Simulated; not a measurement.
SrS, closed-shell singlet (the spin of the measured ground state), most abundant isotopes (31.9721 and 87.9056 u). Constants from fifth-degree fits in 1/R to seven points on the lowest solution found; no spin–orbit coupling, no relativity up to Kr; ω_e x_e and α_e move by some per cent with the fit.

Correlated levels freeze the inner cores; with def2 sets outer-core shells near the valence are correlated too.

Programs: an electronic-structure code (Gaussian basis) for Hartree–Fock, density functionals and correlated methods.  In def2 rows elements past Kr take small-core potentials, without spin–orbit coupling.

At CCSD(T)/def2-QZVPP: B₀ = 0.11862 cm⁻¹, fundamental 376 cm⁻¹.

Problem. Taking the state as ¹Σ, work out the ideal-gas entropy and heat capacity at 298.15 K and 1 bar (rigid rotor, harmonic oscillator at the fundamental, no nuclear spin).

Solution. 
Translation: S = R(1.5 ln M + 2.5 ln T − 1.1517) with M = 119.878 u gives 168.55 J/(mol K). Rotation: q = kT/(σhcB₀) = 1747.0 with σ = 1 and hc/k = 1.43878 cm K, S = R(ln q + 1) = 70.39. Vibration: u = hcν/kT = 1.816, S = R(u/(eᵘ − 1) − ln(1 − e⁻ᵘ)) = 4.41. Sum S° = 243.3 J/(mol K). C_p = 7R/2 + R u² eᵘ/(eᵘ − 1)² = 35.46 J/(mol K).

The program is a quantum-chemistry and plane-wave code.
